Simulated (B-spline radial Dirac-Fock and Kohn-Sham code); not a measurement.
The computed values come from a radial B-spline solver: Dirac-Fock (average of configuration) total-energy differences with a finite nucleus, the Breit interaction including its frequency dependence, and self-energy and vacuum-polarisation corrections. Free atoms and ions in their tabulated ground configurations, energies from the vacuum level.

Problem. Order these levels by binding energy, lowest first.
A. Ir⁷⁺ 4f7/2
B. Tl⁺ 4f7/2
C. Cs⁺ 4p3/2
D. Cm⁴⁺ 5d5/2
E. Hg⁴⁺ 4f7/2
F. La⁷⁺ 4d5/2

Solution. B (132.0 eV), E (159.0 eV), D (169.9 eV), A (175.3 eV), C (182.8 eV), F (200.3 eV).
